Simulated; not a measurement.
Harmonic frequencies (cm⁻¹) at PBE0-D4/def2-TZVP from the program: 81, 106, 132, 159, 222, 256, 314, 402, 430, 502, 518, 569, 798, 850, 908, 924, 933, 945, 1576, 2218, 2233, 2244, 3596, 3694.

Each molecule was computed in one conformer, which needn't be the lowest.

Problem. Which molecule is it?
A. `N[Si](F)([SiH3])Cl`
B. `F[SiH2]N[SiH2]Cl`
C. `CO[SiH](F)[SeH]`
D. `N[Si](O)(O)O`

Solution. A.

Wall-clock times of runs on species here: PBE0-D4/def2-TZVP vibrational analysis (4 runs), 44 s to 2.4 min each. They ran on 4 threads of various AMD EPYC, Arm Neoverse and Intel Xeon processors (where recorded). Some shared hosts; development build.
